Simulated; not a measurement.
Basis sets compared for NiBr2(CNMe)2 (C4H6Br2N2Ni). The state is a triplet with charge 0. Geometry PBE-D4/def2-SVP. The program on 2 threads of AMD EPYC 7R13 on a shared host and a share (18 GiB) of an NVIDIA H100 80GB HBM3; times are rough, and most runs start from earlier orbitals.

```xyz
15

Ni    1.038   -0.712    1.043
Br    3.239    0.047    0.855
Br    0.041   -2.298    2.438
C     0.616   -1.299   -0.674
N     0.403   -1.738   -1.748
C     0.180   -2.298   -3.022
H     0.352   -3.393   -2.991
H     0.870   -1.850   -3.766
H    -0.864   -2.113   -3.347
C     0.054    0.839    1.348
N    -0.533    1.827    1.619
C    -1.210    3.006    1.985
H    -1.130    3.168    3.079
H    -2.284    2.934    1.717
H    -0.770    3.881    1.464
```

At PBE0-D4/def2-TZVP a singlet of charge 0 lies 0.33 eV below the triplet, each at its own geometry.

```tsv
level	functions	energy (Eh)	HOMO (eV)	LUMO (eV)	wall time
PBE-D4/def2-SVP	209	-6919.9021	-4.83	-3.97	11 s
PBE0-D4/def2-SVP	209	-6920.0764	-6.19	-2.37	28 s
```

(1) Estimate the rows for PBE-D4/def2-TZVP (with forces), PBE0-D4/def2-TZVP.

Answers

(1) 
| level | functions | energy (Eh) | HOMO (eV) | LUMO (eV) | wall time |
| --- | --- | --- | --- | --- | --- |
| PBE-D4/def2-TZVP (with forces) | 363 | -6921.0360 | -5.14 | -4.27 | 8.5 s |
| PBE0-D4/def2-TZVP | 363 | -6921.2008 | -6.45 | -2.61 | 11 s |
